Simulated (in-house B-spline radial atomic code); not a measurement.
Orbital energies and mean radii along the 91-electron series, configuration [Rn] 5f5. The effective charge is n√(-2ε), a non-relativistic measure. Computed with an all-electron radial atomic-structure program (B-spline basis): Dirac-Hartree-Fock, average of the configuration, finite nuclei.

For ions that NIST doesn't list, the configuration is carried over from the isoelectronic series.

| ion | Z | energy of 6s1/2 (Eh) | mean radius of 6s1/2 (bohr) | energy of 6p3/2 (Eh) | mean radius of 6p3/2 (bohr) | energy of 5p3/2 (Eh) | mean radius of 5p3/2 (bohr) | energy of 5d3/2 (Eh) | mean radius of 5d3/2 (bohr) | effective charge of 6s1/2 |
| --- | --- | --- | --- | --- | --- | --- | --- | --- | --- | --- |
| Fl23+ | 114 | -24.542 | 0.79603 | -19.31 | 0.94033 | -39.805 | 0.51428 | -33.048 | 0.53497 | 42.036 |
| Mc24+ | 115 | -26.078 | 0.77828 | -20.528 | 0.92056 | -41.817 | 0.50631 | -34.913 | 0.52565 | 43.332 |
| Lv25+ | 116 | ? | ? | ? | ? | ? | ? | ? | ? | ? |
| Ts26+ | 117 | ? | ? | ? | ? | ? | ? | ? | ? | ? |
| Og27+ | 118 | -30.975 | 0.72881 | -24.372 | 0.8663 | -48.129 | 0.48377 | -40.779 | 0.49955 | 47.225 |

Task: Fill in the row of Lv25+.

Result: energy of 6s1/2 (Eh): -27.661; mean radius of 6s1/2 (bohr): 0.7612; energy of 6p3/2 (Eh): -21.778; mean radius of 6p3/2 (bohr): 0.90167; energy of 5p3/2 (Eh): -43.875; mean radius of 5p3/2 (bohr): 0.49858; energy of 5d3/2 (Eh): -36.823; mean radius of 5d3/2 (bohr): 0.51665; effective charge of 6s1/2: 44.628.

Task: Fill in the row of Ts26+.

Result: energy of 6s1/2 (Eh): -29.293; mean radius of 6s1/2 (bohr): 0.74472; energy of 6p3/2 (Eh): -23.059; mean radius of 6p3/2 (bohr): 0.8836; energy of 5p3/2 (Eh): -45.979; mean radius of 5p3/2 (bohr): 0.49107; energy of 5d3/2 (Eh): -38.778; mean radius of 5d3/2 (bohr): 0.50796; effective charge of 6s1/2: 45.925.

Task: How does the screening of 6s1/2 change?

Result: Z less the effective charge goes from 71.96 at Z = 114 to 70.78 at Z = 118.

Run times: 5 timed runs behind this needed 0.88 to 1.4 s of wall time each (median 1.2 s), on one thread (processor not recorded).
